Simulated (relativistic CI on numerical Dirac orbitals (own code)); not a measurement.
**Calculated levels, Rf38+**

Method of calculation: Dirac-Coulomb-Breit CI, KLI orbitals optimised for each configuration, a model potential for QED, unscaled Slater integrals (own radial code, finite nucleus).

Configurations in the expansion (outside the closed core [Kr] 4d10): 4f14 5s2 5p4, 4f14 5s 5p5, 4f14 5s2 5p3 5d, 4f14 5p6, 4f14 5s2 5p3 5f, 4f14 5s 5p4 5d, 4f14 5s2 5p3 5g, 4f14 5s 5p4 5f, 4f13 5s2 5p5, 4f14 5p5 5d, 4f14 5s2 5p2 5d 5f, 4f14 5s 5p4 5g, 4f14 5s 5p3 5d2, 4f14 5s2 5p3 6s, 4f14 5s2 5p3 6p, 4f14 5p5 5f, 4f14 5p5 6s, 4f14 5s2 5p2 5f 6s, 4f14 5s 5p3 5d 6s, 4f13 5s2 5p4 5d, 4f14 5s 5p4 6s, 4f14 5s2 5p3 6d, 4f14 5s2 5p2 5d2, 4f14 5s2 5p 5d3, 4f14 5s2 5p 5d2 5f, 4f14 5s 5p2 5d3, 4f14 5s2 5p 5d2 5g, 4f14 5s 5p2 5d2 5f, 4f14 5p4 5d2, 4f14 5p3 5d3, 4f14 5p3 5d2 5f, 4f14 5p3 5d2 5g, 4f14 5s2 5p2 6s2, 4f14 5s2 5p 5d 6s2, 4f14 5s2 5p 5f 6s2, 4f14 5s 5p2 5d 6s2, 4f14 5s2 5p 5g 6s2, 4f14 5s 5p2 5f 6s2. Double excitations out of closed p, d and f shells are left out; levels of such configurations are missing from the list, as are those of other unlisted configurations, and high levels can miss mixing partners. These lack a partner that the ground configuration has and come out too high: 4f13 5s2 5p4 5d, 4f14 5s 5p4 5g, 4f14 5s2 5p3 6s, 4f14 5s2 5p3 6p, 4f14 5s 5p4 6s.

The lowest level is 4f14 5s2 5p4 3P_2, with 68 % of that term; Hund's rules for 4f14 5s2 5p4 give 3P with J = 2, in agreement.

```
No.     Configuration  Term  J   E (eV)   %  Landé g      jj configuration (%)
  1      4f14 5s2 5p4    3P  2    0.000  68    1.337              5p3/2^2 (99)
  2      4f14 5s2 5p4    1S  0    7.257  64                       5p3/2^2 (99)
  3   4f14 5s2 5p3 5d   3D°  2  140.606  32    1.046          5p3/2 5d3/2 (99)
  4   4f14 5s2 5p3 5d   3P°  0  142.738  63                   5p3/2 5d3/2 (99)
  5   4f14 5s2 5p3 5d   3D°  1  143.558  33    1.114          5p3/2 5d3/2 (99)
  6   4f14 5s2 5p3 5d   3F°  3  143.743  28    1.095          5p3/2 5d3/2 (97)
  7      4f14 5s2 5p4    3P  1  156.587  99    1.498        5p1/2 5p3/2^3 (99)
  8      4f14 5s2 5p4    1D  2  159.942  67    1.156        5p1/2 5p3/2^3 (99)
  9   4f14 5s2 5p3 5d   3F°  4  169.115  51    1.255          5p3/2 5d5/2 (99)
 10   4f14 5s2 5p3 5d   3D°  2  172.623  34    1.243          5p3/2 5d5/2 (97)
 11   4f14 5s2 5p3 5d   3D°  3  181.309  43    1.207          5p3/2 5d5/2 (96)
 12   4f14 5s2 5p3 5d   3D°  1  184.022  35    1.054          5p3/2 5d5/2 (98)
 13       4f14 5s 5p5   3P°  2  253.182  93    1.487           5s 5p3/2^3 (93)
 14       4f14 5s 5p5   1P°  1  263.420  54    1.176           5s 5p3/2^3 (89)
 15  4f14 5s2 5p2 5d2    3F  2  285.064  40    0.768      5p1/2^2 5d3/2^2 (99)
 16  4f14 5s2 5p2 5d2    3P  0  292.628  58               5p1/2^2 5d3/2^2 (98)
 17   4f14 5s2 5p3 5d   3F°  2  293.577  44    1.038  5p1/2 5p3/2^2 5d3/2 (98)
 18   4f14 5s2 5p3 5d   3D°  1  293.604  44    1.007  5p1/2 5p3/2^2 5d3/2 (97)
 19   4f14 5s2 5p3 5d   5D°  0  294.237  54           5p1/2 5p3/2^2 5d3/2 (97)
 20   4f14 5s2 5p3 5d   3G°  3  296.592  33    1.081  5p1/2 5p3/2^2 5d3/2 (97)
 21   4f14 5s2 5p3 5d   3G°  4  299.602  50    1.053  5p1/2 5p3/2^2 5d3/2 (99)
 22   4f14 5s2 5p3 5d   3F°  2  304.228  66    0.818  5p1/2 5p3/2^2 5d3/2 (97)
 23   4f14 5s2 5p3 5d   3D°  3  310.090  41    1.189  5p1/2 5p3/2^2 5d3/2 (96)
 24   4f14 5s2 5p3 5d   3P°  2  310.833  33    1.257  5p1/2 5p3/2^2 5d3/2 (94)
 25   4f14 5s2 5p3 5d   3P°  1  311.706  36    1.516  5p1/2 5p3/2^2 5d3/2 (92)
 26  4f14 5s2 5p2 5d2    3F  3  316.808  32    1.081  5p1/2^2 5d3/2 5d5/2 (97)
 27   4f14 5s2 5p3 5d   3D°  1  317.871  45    0.866  5p1/2 5p3/2^2 5d3/2 (94)
 28      4f14 5s2 5p4    3P  0  319.372  64                       5p3/2^4 (98)
 29  4f14 5s2 5p2 5d2    1G  4  319.660  24    1.052  5p1/2^2 5d3/2 5d5/2 (91)
 30  4f14 5s2 5p2 5d2    3P  2  319.977  22    1.165  5p1/2^2 5d3/2 5d5/2 (96)
```

Energies count from the lowest computed level; ° marks odd parity. Filled j subshells are mostly left out of the jj labels.

The mean weight of the leading LS term, summed over parents, in these 30 levels is 48 %, and that of the leading jj configuration (from the same eigenvectors) 97 %, so jj coupling describes them better and the LS labels are nominal.

At this charge energies of transitions that change n are usually good to better than 1 %, and those within a shell (Δn = 0) to a few per cent.

LS names give the leading component of a level, which can be under half, so a name can repeat, a term be missing and a line seem to break the LS rules.

The calculation behind this took 26 s of wall time on one thread of Intel Xeon Platinum 8259CL (Skylake/Cascade Lake). The host was shared with other jobs, which can slow a run.
